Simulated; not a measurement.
Values are calculated unless marked as measured or tabulated.
Species: the tellurium ion Te48+. Configuration: [He] 2s2. Level of theory: scalar-relativistic Kohn-Sham, LDA (Slater exchange, VWN5 correlation), spin-polarised, spherical densities, finite nucleus; Fermi nuclear charge, rms radius 4.7423 fm (a radial shooting solver on a logarithmic mesh with Libxc functionals).

Normalised radial functions P(r) = r R(r), r in bohr:

r,1s,2s
0.001703,1.4090,0.5072
0.002064,1.6518,0.5937
0.002501,1.9287,0.6919
0.003006,2.2275,0.7972
0.003642,2.5742,0.9182
0.004413,2.9541,1.0489
0.005348,3.3616,1.1861
0.006428,3.7684,1.3185
0.007788,4.1946,1.4493
0.009437,4.6001,1.5606
0.01143,4.9548,1.6357
0.01374,5.2130,1.6539
0.01665,5.3574,1.5919
0.02018,5.3344,1.4197
0.02445,5.1120,1.1107
0.02939,4.6994,0.6691
0.03561,4.0756,0.0556
0.04315,3.3046,-0.6872
0.05228,2.4700,-1.4942
0.06284,1.7042,-2.2308
0.07614,1.0302,-2.8325
0.09226,0.5397,-3.1348
0.1118,0.2377,-3.0567
0.1344,0.0890,-2.6380
0.1628,0.0249,-1.9627
0.1973,0.0051,-1.2366
0.239,0.0007,-0.6411
0.2873,0.0001,-0.2751
0.3482,0.0000,-0.0869

1s: eigenvalue -36303 eV, 0 radial nodes, <r> = 0.0277 bohr, 90 % of the charge inside 0.0498 bohr. 2s: eigenvalue -8746.2 eV, 1 radial node at r = 0.0362 bohr, <r> = 0.113 bohr, 90 % of the charge inside 0.173 bohr.

Run time: the calculation behind this needed 0.05 s on one thread (processor not recorded).
